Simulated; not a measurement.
C3H6LiO (charge +1), closed shell: a trajectory.

The input file, in.yaml:

```yaml
crystal:
  periodic: [false, false, false]
  atoms:
    - {symbol: Li, position_ang: [-0.289137, -0.294690, -3.149194]}
    - {symbol: C, position_ang: [0.513075, -0.128998, 1.502553]}
    - {symbol: C, position_ang: [-0.496188, 0.327327, 0.503251]}
    - {symbol: C, position_ang: [-0.172345, 0.030855, -0.983250]}
    - {symbol: O, position_ang: [-1.519688, 0.886120, 0.759733]}
    - {symbol: H, position_ang: [0.788382, -1.173660, 1.333327]}
    - {symbol: H, position_ang: [1.426526, 0.465166, 1.396387]}
    - {symbol: H, position_ang: [0.118420, -0.003394, 2.508376]}
    - {symbol: H, position_ang: [-0.402422, -1.034785, -1.137255]}
    - {symbol: H, position_ang: [-0.850955, 0.699149, -1.533401]}
    - {symbol: H, position_ang: [0.884433, 0.226911, -1.200425]}
basis:
  gaussian: {orbitals: STO-3G}
total_charge: 1
hamiltonian: {xc: {name: revPBE}, dispersion: d4}
md: {n_steps: 80, timestep: 1.0, temperature: 1500, ensemble: nve, seed: 191, initial_velocities: maxwell_boltzmann}
```

Command:

```bash
dft run in.yaml --threads 4 --pin off --events-out ev --progress --plain --max-ram 9574MiB
```

What the program printed:

```
Functional definition: revPBE
  name "revPBE"
  cite "Zhang & Yang, Phys. Rev. Lett. 80, 890 (1998) doi:10.1103/PhysRevLett.80.890"
  cite "Perdew, Burke & Ernzerhof, Phys. Rev. Lett. 77, 3865 (1996) doi:10.1103/PhysRevLett.77.3865"
  parameter kappa = 1.245
  parameter beta = 0.06672455060314922
  exchange = pbe_x(kappa = kappa, mu = beta*pi^2/3)
  correlation = pbe_c(beta = beta)
465 factors; integrals over basis functions are off by at most 4.3e-4 eV
mean field evaluation 1: about -5380.3999 eV, gradient 2.9e1 eV
mean field evaluation 2: about -5313.1720 eV, gradient 1.2e2 eV
mean field evaluation 4: about -5383.5383 eV, gradient 6.6e0 eV
mean field evaluation 8: about -5383.5479 eV, gradient 2.2e-1 eV
mean field -5383.54816069 eV, -197.8417458052 hartree, gradient 3.3e-5 eV, S^2 0.000000; 0 other end points of the search recorded, 0 dependent functions left out
the calculation of the forces begins
reference -5383.54821840 eV, -197.8417479260 hartree; 17, 17 occupied and 14, 14 virtual orbitals, 465 factors
md step     0: t =     0.00 fs  T =  1500.0 K  F+E_penalty+E_count = -5384.09999902 eV  E_kin = 1.745010 eV  conserved = -5382.35498903 eV  (24 SCF iters)
md step     1: t =     1.00 fs  T =  1378.1 K  F+E_penalty+E_count = -5383.94707027 eV  E_kin = 1.603166 eV  conserved = -5382.34390457 eV  (27 SCF iters, 11 dispersion substeps)
md step     2: t =     2.00 fs  T =  1217.3 K  F+E_penalty+E_count = -5383.75038689 eV  E_kin = 1.416099 eV  conserved = -5382.33428788 eV  (26 SCF iters, 11 dispersion substeps)
md step     3: t =     3.00 fs  T =  1127.8 K  F+E_penalty+E_count = -5383.64951697 eV  E_kin = 1.312042 eV  conserved = -5382.33747447 eV  (27 SCF iters, 11 dispersion substeps)
md step     4: t =     4.00 fs  T =  1091.4 K  F+E_penalty+E_count = -5383.61113441 eV  E_kin = 1.269717 eV  conserved = -5382.34141710 eV  (27 SCF iters, 11 dispersion substeps)
md step     5: t =     5.00 fs  T =  1060.7 K  F+E_penalty+E_count = -5383.57454624 eV  E_kin = 1.233930 eV  conserved = -5382.34061652 eV  (27 SCF iters, 11 dispersion substeps)
md step     6: t =     6.00 fs  T =  1036.0 K  F+E_penalty+E_count = -5383.54372783 eV  E_kin = 1.205274 eV  conserved = -5382.33845365 eV  (27 SCF iters, 11 dispersion substeps)
md step     7: t =     7.00 fs  T =  1044.5 K  F+E_penalty+E_count = -5383.55161509 eV  E_kin = 1.215156 eV  conserved = -5382.33645936 eV  (28 SCF iters, 11 dispersion substeps)
md step     8: t =     8.00 fs  T =  1108.5 K  F+E_penalty+E_count = -5383.62754125 eV  E_kin = 1.289611 eV  conserved = -5382.33793050 eV  (28 SCF iters, 11 dispersion substeps)
md step     9: t =     9.00 fs  T =  1202.1 K  F+E_penalty+E_count = -5383.74402880 eV  E_kin = 1.398493 eV  conserved = -5382.34553596 eV  (29 SCF iters, 11 dispersion substeps)
md step    10: t =    10.00 fs  T =  1241.5 K  F+E_penalty+E_count = -5383.79344253 eV  E_kin = 1.444278 eV  conserved = -5382.34916444 eV  (29 SCF iters, 11 dispersion substeps)
md step    11: t =    11.00 fs  T =  1194.1 K  F+E_penalty+E_count = -5383.73039256 eV  E_kin = 1.389169 eV  conserved = -5382.34122396 eV  (28 SCF iters, 11 dispersion substeps)
md step    12: t =    12.00 fs  T =  1142.7 K  F+E_penalty+E_count = -5383.66495743 eV  E_kin = 1.329395 eV  conserved = -5382.33556250 eV  (29 SCF iters, 11 dispersion substeps)
md step    13: t =    13.00 fs  T =  1146.2 K  F+E_penalty+E_count = -5383.67497977 eV  E_kin = 1.333444 eV  conserved = -5382.34153595 eV  (28 SCF iters, 11 dispersion substeps)
md step    14: t =    14.00 fs  T =  1147.5 K  F+E_penalty+E_count = -5383.68071166 eV  E_kin = 1.334981 eV  conserved = -5382.34573052 eV  (28 SCF iters, 11 dispersion substeps)
md step    15: t =    15.00 fs  T =  1093.8 K  F+E_penalty+E_count = -5383.61486123 eV  E_kin = 1.272430 eV  conserved = -5382.34243135 eV  (27 SCF iters, 11 dispersion substeps)
md step    16: t =    16.00 fs  T =  1014.2 K  F+E_penalty+E_count = -5383.51747264 eV  E_kin = 1.179824 eV  conserved = -5382.33764839 eV  (26 SCF iters, 11 dispersion substeps)
md step    17: t =    17.00 fs  T =   966.9 K  F+E_penalty+E_count = -5383.46040755 eV  E_kin = 1.124879 eV  conserved = -5382.33552824 eV  (25 SCF iters, 11 dispersion substeps)
md step    18: t =    18.00 fs  T =   977.3 K  F+E_penalty+E_count = -5383.47539475 eV  E_kin = 1.136948 eV  conserved = -5382.33844686 eV  (27 SCF iters, 11 dispersion substeps)
[...]
md step    50: t =    50.00 fs  T =   958.3 K  F+E_penalty+E_count = -5383.45560011 eV  E_kin = 1.114791 eV  conserved = -5382.34080914 eV  (29 SCF iters, 9 dispersion substeps)
md step    51: t =    51.00 fs  T =  1002.3 K  F+E_penalty+E_count = -5383.49940965 eV  E_kin = 1.166066 eV  conserved = -5382.33334374 eV  (29 SCF iters, 9 dispersion substeps)
md step    52: t =    52.00 fs  T =  1117.8 K  F+E_penalty+E_count = -5383.64232325 eV  E_kin = 1.300337 eV  conserved = -5382.34198667 eV  (29 SCF iters, 9 dispersion substeps)
md step    53: t =    53.00 fs  T =  1211.4 K  F+E_penalty+E_count = -5383.76328820 eV  E_kin = 1.409277 eV  conserved = -5382.35401114 eV  (29 SCF iters, 9 dispersion substeps)
md step    54: t =    54.00 fs  T =  1153.9 K  F+E_penalty+E_count = -5383.69274844 eV  E_kin = 1.342411 eV  conserved = -5382.35033741 eV  (29 SCF iters, 9 dispersion substeps)
md step    55: t =    55.00 fs  T =   979.2 K  F+E_penalty+E_count = -5383.47676969 eV  E_kin = 1.139135 eV  conserved = -5382.33763498 eV  (74 SCF iters, 9 dispersion substeps)
md step    56: t =    56.00 fs  T =   833.1 K  F+E_penalty+E_count = -5383.29978288 eV  E_kin = 0.969132 eV  conserved = -5382.33065080 eV  (29 SCF iters, 9 dispersion substeps)
md step    57: t =    57.00 fs  T =   801.8 K  F+E_penalty+E_count = -5383.26725036 eV  E_kin = 0.932709 eV  conserved = -5382.33454101 eV  (30 SCF iters, 9 dispersion substeps)
md step    58: t =    58.00 fs  T =   840.8 K  F+E_penalty+E_count = -5383.32187562 eV  E_kin = 0.978169 eV  conserved = -5382.34370654 eV  (29 SCF iters, 9 dispersion substeps)
md step    59: t =    59.00 fs  T =   841.6 K  F+E_penalty+E_count = -5383.32730043 eV  E_kin = 0.979047 eV  conserved = -5382.34825333 eV  (29 SCF iters, 9 dispersion substeps)
md step    60: t =    60.00 fs  T =   764.2 K  F+E_penalty+E_count = -5383.22819236 eV  E_kin = 0.889018 eV  conserved = -5382.33917418 eV  (29 SCF iters, 9 dispersion substeps)
md step    61: t =    61.00 fs  T =   718.0 K  F+E_penalty+E_count = -5383.16405849 eV  E_kin = 0.835262 eV  conserved = -5382.32879635 eV  (29 SCF iters, 9 dispersion substeps)
md step    62: t =    62.00 fs  T =   799.7 K  F+E_penalty+E_count = -5383.27091682 eV  E_kin = 0.930356 eV  conserved = -5382.34056037 eV  (29 SCF iters, 9 dispersion substeps)
md step    63: t =    63.00 fs  T =   886.2 K  F+E_penalty+E_count = -5383.38607601 eV  E_kin = 1.030943 eV  conserved = -5382.35513286 eV  (31 SCF iters, 9 dispersion substeps)
md step    64: t =    64.00 fs  T =   815.0 K  F+E_penalty+E_count = -5383.29845703 eV  E_kin = 0.948124 eV  conserved = -5382.35033322 eV  (31 SCF iters, 9 dispersion substeps)
md step    65: t =    65.00 fs  T =   625.6 K  F+E_penalty+E_count = -5383.06415449 eV  E_kin = 0.727766 eV  conserved = -5382.33638878 eV  (31 SCF iters, 9 dispersion substeps)
md step    66: t =    66.00 fs  T =   481.8 K  F+E_penalty+E_count = -5382.88859291 eV  E_kin = 0.560541 eV  conserved = -5382.32805227 eV  (29 SCF iters, 9 dispersion substeps)
md step    67: t =    67.00 fs  T =   487.8 K  F+E_penalty+E_count = -5382.89903969 eV  E_kin = 0.567434 eV  conserved = -5382.33160520 eV  (30 SCF iters, 9 dispersion substeps)
md step    68: t =    68.00 fs  T =   601.2 K  F+E_penalty+E_count = -5383.04228701 eV  E_kin = 0.699369 eV  conserved = -5382.34291836 eV  (31 SCF iters, 9 dispersion substeps)
md step    69: t =    69.00 fs  T =   689.4 K  F+E_penalty+E_count = -5383.15133900 eV  E_kin = 0.802045 eV  conserved = -5382.34929350 eV  (31 SCF iters, 9 dispersion substeps)
md step    70: t =    70.00 fs  T =   688.6 K  F+E_penalty+E_count = -5383.14121585 eV  E_kin = 0.801039 eV  conserved = -5382.34017646 eV  (31 SCF iters, 9 dispersion substeps)
md step    71: t =    71.00 fs  T =   700.2 K  F+E_penalty+E_count = -5383.14436212 eV  E_kin = 0.814583 eV  conserved = -5382.32977939 eV  (31 SCF iters, 9 dispersion substeps)
md step    72: t =    72.00 fs  T =   821.7 K  F+E_penalty+E_count = -5383.29582210 eV  E_kin = 0.955928 eV  conserved = -5382.33989456 eV  (31 SCF iters, 9 dispersion substeps)
md step    73: t =    73.00 fs  T =   953.8 K  F+E_penalty+E_count = -5383.46039387 eV  E_kin = 1.109566 eV  conserved = -5382.35082755 eV  (32 SCF iters, 9 dispersion substeps)
md step    74: t =    74.00 fs  T =   971.2 K  F+E_penalty+E_count = -5383.47721490 eV  E_kin = 1.129858 eV  conserved = -5382.34735656 eV  (31 SCF iters, 9 dispersion substeps)
md step    75: t =    75.00 fs  T =   895.2 K  F+E_penalty+E_count = -5383.38167655 eV  E_kin = 1.041398 eV  conserved = -5382.34027885 eV  (29 SCF iters, 9 dispersion substeps)
md step    76: t =    76.00 fs  T =   815.3 K  F+E_penalty+E_count = -5383.28357202 eV  E_kin = 0.948482 eV  conserved = -5382.33509035 eV  (30 SCF iters, 9 dispersion substeps)
md step    77: t =    77.00 fs  T =   800.0 K  F+E_penalty+E_count = -5383.26574311 eV  E_kin = 0.930718 eV  conserved = -5382.33502512 eV  (30 SCF iters, 9 dispersion substeps)
md step    78: t =    78.00 fs  T =   844.8 K  F+E_penalty+E_count = -5383.32553748 eV  E_kin = 0.982736 eV  conserved = -5382.34280124 eV  (29 SCF iters, 9 dispersion substeps)
md step    79: t =    79.00 fs  T =   863.4 K  F+E_penalty+E_count = -5383.35265556 eV  E_kin = 1.004404 eV  conserved = -5382.34825184 eV  (29 SCF iters, 9 dispersion substeps)
md step    80: t =    80.00 fs  T =   811.2 K  F+E_penalty+E_count = -5383.28295811 eV  E_kin = 0.943708 eV  conserved = -5382.33924974 eV  (61 SCF iters, 9 dispersion substeps)
Total energy: -5383.28301207 eV, -197.8320017734 hartree
Atom 0 at    -1.191646    -1.172811    -3.673773 Å, force     0.107887     0.200354     0.230749 eV/Å
Atom 1 at     0.371478    -0.332639     1.720178 Å, force    -1.990733    -0.610342     0.591549 eV/Å
Atom 2 at    -0.373668     0.467260     0.565943 Å, force     3.997173    -2.334826     0.677869 eV/Å
Atom 3 at     0.344192     0.677834    -0.840314 Å, force    -2.656451    -0.279768    -0.606412 eV/Å
Atom 4 at    -1.558801     0.737920     0.608625 Å, force    -4.785605     1.338644     0.413510 eV/Å
Atom 5 at     0.622499    -1.252137     1.206261 Å, force     1.249986    -0.859345    -0.421359 eV/Å
Atom 6 at     1.197358     0.240588     2.084681 Å, force     1.718361     0.565404     0.179654 eV/Å
Atom 7 at    -0.191809    -0.708916     2.651193 Å, force    -0.188769     1.210186    -1.422413 eV/Å
Atom 8 at     0.413963    -0.258895    -1.487661 Å, force     0.002027     0.312683     0.752716 eV/Å
Atom 9 at    -0.414926     1.373179    -1.269734 Å, force     0.215902    -0.236113    -0.727791 eV/Å
Atom 10 at     1.244238     1.233513    -0.851013 Å, force     2.330222     0.693123     0.331928 eV/Å
Dipole moment:    -0.414658    -1.136914    -2.836235 e Å

[the SCF lines of later steps are left out]
```

The run took 45 s on 4 CPU threads of an Arm Neoverse V1 (shared host), with 0.61 GiB of host memory at its peak.
